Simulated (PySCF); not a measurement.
Identify the unknown among the candidates.

All candidates are C7H8.

| technique | computed result |
| --- | --- |
| Triplet | lowest triplet excitation (Tamm–Dancoff): 2.47 eV [TDA PBE0/def2-SVPD] |
| UV, first state | lowest singlet excitation: 3.61 eV (343 nm, f = 0.098) [TDDFT PBE0/def2-SVPD] |
| 1H NMR | chemical shifts (computed TMS as zero) by class: 7.80 (1 H), 6.09 (1 H), 5.91 (1 H), 4.08 (1 H), 4.05 (1 H), 2.19 (3 H) ppm [GIAO PBE0/pcSseg-1] |
| Rotational structure | rotational constants A, B, C: 5.609, 1.829, 1.391 GHz [GFN2-xTB] |
| Polarisability | 87.9 au [PBE0/def2-SVPD] |
| 13C NMR | chemical shifts (computed TMS as zero) by class: 147.7 (1 C), 137.1 (1 C), 135.5 (1 C), 133.3 (1 C), 125.4 (1 C), 66.0 (1 C), 23.3 (1 C) ppm [GIAO PBE0/pcSseg-1] |
| Dipole | 2.38 D [PBE0/def2-SVPD] |

Gas-phase values; electronic properties from PySCF, density fitting. Levels stand in brackets. The structure is a single GFN2-xTB conformer in the gas phase; no vibrational or solvent corrections. Each NMR value is the plain mean over a class of atoms that symmetry, rotation or inversion makes alike.

**Question.** Which candidate is it?
A. `C#CC#CCCC`
B. `C[C@@]12C=C[C@H]3[C@@H]1[C@H]32`
C. `C=C(C)C1=CC1=C`
D. `C#C/C=C(/C)C=C`

**Answer.** C. It is `C=C(C)C1=CC1=C`. Numbering: `[CH2:1]=[C:2]([CH3:3])[C:4]1=[CH:5][C:6]1=[CH2:7]`. Its formula, C7H8, gives 4 degrees of unsaturation: 1 ring and 3 π bonds in the structure found. 7 carbons fall into 7 classes; from least to most shielded: fully substituted alkene carbon [C4] (147.7 ppm), fully substituted alkene carbon [C2] (137.1 ppm), terminal =CH2 carbon [C1] (135.5 ppm), alkene CH carbon [C5] (133.3 ppm), fully substituted alkene carbon [C6] (125.4 ppm), terminal =CH2 carbon [C7] (66.0 ppm), allylic carbon [C3] (23.3 ppm). Hydrogen classes from least to most shielded: 1 H on an alkene CH carbon, C5 (7.80 ppm), 1 H on a terminal =CH2 carbon, C1 (6.09 ppm), 1 H on a terminal =CH2 carbon, C1 (5.91 ppm), 1 H on a terminal =CH2 carbon, C7 (4.08 ppm), 1 H on a terminal =CH2 carbon, C7 (4.05 ppm), 3 H on an allylic carbon, C3 (2.19 ppm). S1 is mainly HOMO→LUMO (weight 0.96); the largest Löwdin shares of the orbital it empties are 0.36 on a terminal =CH2 carbon, 0.22 on a fully substituted alkene carbon, 0.13 on the alkene CH carbon and 0.10 on a fully substituted alkene carbon, of the orbital it fills 0.26 on a terminal =CH2 carbon, 0.22 on the alkene CH carbon, 0.17 on a fully substituted alkene carbon and 0.16 on a fully substituted alkene carbon. The optimised geometry has point group Cs and is an asymmetric top.

The others, at the same levels:
- `C[C@@]12C=C[C@H]3[C@@H]1[C@H]32` fails: it has 6 carbon classes against 7; its computed 13C shifts are 144.3 (1 C), 143.5 (1 C), 58.2 (2 C), 47.4 (1 C), 37.2 (1 C), 14.6 (1 C) ppm, 1H shifts are 6.29 (1 H), 6.00 (1 H), 3.88 (2 H), 1.57 (1 H), 1.25 (3 H) ppm and rotational constant A is 5.328 GHz (against 5.609 GHz).
- `C#C/C=C(/C)C=C` fails: its computed 13C shifts are 156.8 (1 C), 143.7 (1 C), 123.2 (1 C), 115.8 (1 C), 94.7 (1 C), 85.3 (1 C), 21.3 (1 C) ppm, 1H shifts are 7.62 (1 H), 5.68 (1 H), 5.64 (1 H), 5.59 (1 H), 3.08 (1 H), 1.98 (3 H) ppm and lowest singlet excitation is 4.73 eV (262 nm, f = 0.527) (against 3.61 eV).
- `C#CC#CCCC` fails: its computed 13C shifts are 83.1 (1 C), 74.4 (1 C), 74.4 (1 C), 70.7 (1 C), 26.3 (1 C), 23.5 (1 C), 15.5 (1 C) ppm, 1H shifts are 2.41 (2 H), 1.55 (2 H), 1.19 (3 H), 1.15 (1 H) ppm and lowest singlet excitation is 4.77 eV (260 nm, f = 0.000) (against 3.61 eV).

Each candidate is one conformer, not necessarily the lowest. The conformers computed, where there is a choice (atom-mapped SMILES and torsion angles):
- `[CH2:1]=[C:2]([CH3:3])[C:4]1=[CH:5][C:6]1=[CH2:7]`: C1–C2–C4–C5 179°
- `[CH:1]#[C:2]/[CH:3]=[C:4](/[CH3:5])[CH:6]=[CH2:7]`: C3–C4–C6–C7 180°
- `[CH:1]#[C:2][C:3]#[C:4][CH2:5][CH2:6][CH3:7]`: C4–C5–C6–C7 -66°

The conformers of `C[C@@]12C=C[C@H]3[C@@H]1[C@H]32` aren't listed.

Run times: 8 timed runs behind this (inputs of 15 atoms) needed 14 to 66 s of wall time each (median 20 s), on one thread of Arm Neoverse V2 (where recorded). Of these: PBE0/pcSseg-1 NMR shielding (4 runs), 14 to 19 s each; TDDFT PBE0/def2-SVPD (3 runs), 21 to 66 s each. The times give a sense of scale, and aren't a controlled comparison. Some hosts were shared, so the times are rough.
